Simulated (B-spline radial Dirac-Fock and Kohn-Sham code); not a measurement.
Binding energies of Ra⁴⁺

System: the Ra⁴⁺ ion, [Xe] 4f14 5d10 6s2 6p4; nuclear rms radius 5.7211 fm (A = 226).

Input file task.json (cfg lists n, l and occupation; rrms is the nuclear radius in fm):

```json
{"items": [{
  "Z": 88,
  "q": 4,
  "cfg": [[1, 0, 2], [2, 0, 2], [2, 1, 6], [3, 0, 2], [3, 1, 6], [3, 2, 10], [4, 0, 2], [4, 1, 6], [4, 2, 10], [4, 3, 14], [5, 0, 2], [5, 1, 6], [5, 2, 10], [6, 0, 2], [6, 1, 4]],
  "A": 226,
  "rrms": 5.7211,
  "do": ["binding"]
}]}
```

Launch: `python xray_run.py task.json out`

These are calculated numbers from a radial atomic solver; the model is Dirac-Fock ΔSCF + Breit + QED. Correlation and solid-state effects are left out. Energies are counted from the vacuum level. Subshells whose hole state is unreliable or did not converge are left out.

All terms are in eV, carry their sign (relaxation lowers the binding energy) and add up to the binding energy; ⟨r⟩ is the mean radius of the orbital in the initial state.

```csv
subshell,−ε (Koopmans),relaxation,Gaunt,retardation,self-energy,vacuum polarisation,binding energy,⟨r⟩ (bohr)
K (1s),104685.7,-98.86,-454.71,43.52,-285.69,66.97,103956.9,0.015
L1 (2s),19429.6,-58.47,-53.83,4.08,-45.30,10.16,19286.3,0.060
L2 (2p1/2),18679.9,-63.99,-91.37,9.05,-3.00,0.99,18531.6,0.049
L3 (2p3/2),15600.6,-58.71,-59.18,13.73,-4.02,-0.32,?,0.059
M1 (3s),4926.8,-32.05,-10.31,0.75,-10.60,2.35,4876.9,0.157
M2 (3p1/2),4588.0,-33.53,-17.73,1.46,-0.95,0.25,4537.5,0.148
M3 (3p3/2),3879.2,-30.64,-11.02,2.71,-1.03,-0.10,3839.1,0.165
M4 (3d3/2),3338.5,-34.17,-7.84,0.74,0.72,-0.11,3297.9,0.143
M5 (3d5/2),3192.8,-33.19,-5.42,0.81,0.34,-0.10,3155.2,0.148
N1 (4s),1280.3,-13.44,-2.21,0.15,-2.75,0.61,1262.7,0.343
N2 (4p1/2),1128.8,-13.53,-3.95,0.31,-0.18,0.06,1111.5,0.343
N3 (4p3/2),946.0,-12.01,-2.18,0.62,-0.20,-0.03,932.2,0.377
N4 (4d3/2),701.7,-12.16,-1.14,0.08,0.22,-0.04,688.7,0.377
N5 (4d5/2),667.5,-11.69,-0.58,0.10,0.13,-0.03,655.4,0.387
N6 (4f5/2),346.2,-12.22,0.23,-0.10,0.19,-0.03,334.3,0.384
N7 (4f7/2),337.8,-11.98,0.48,-0.09,0.15,-0.03,326.3,0.390
O1 (5s),309.0,-4.06,-0.39,0.02,-0.61,0.14,304.1,0.737
O2 (5p1/2),250.2,-3.80,-0.71,0.04,-0.01,0.01,245.7,0.774
O4 (5d3/2),121.4,-2.67,-0.06,-0.01,0.06,-0.01,118.7,0.973
O5 (5d5/2),115.5,-2.50,0.03,0.00,0.05,-0.01,113.1,1.002
P1 (6s),77.16,-0.57,-0.06,0.00,-0.12,0.03,76.44,1.648
"P2,3 (6p)",55.43,-0.40,-0.07,0.01,0.00,0.00,54.98,1.999
```

Problem. Which binding energy belongs in the row of L3 (2p3/2)?

Solution. 15492.1 eV, the sum of the terms in that row (to rounding).

For the deepest level, K (1s), the Breit terms make up -0.396 % of the binding energy, QED -0.210 % and orbital relaxation -0.095 %.

Going to the tabulated ground configuration of the next ion removes an electron from P2,3 (6p), computed at 54.98 eV. NIST lists 52.9 ± 1.9 eV as the ionisation energy of this species (theoretical), -2.08 eV from the computed value. Where a p, d or f shell is open in either ion the computed value averages over both j values and all terms, while the table refers to the lowest levels; that difference holds spin-orbit splitting (largest in heavy or highly charged ions), term energies where several electrons share open shells, and correlation, and it can reach 10 % or more.
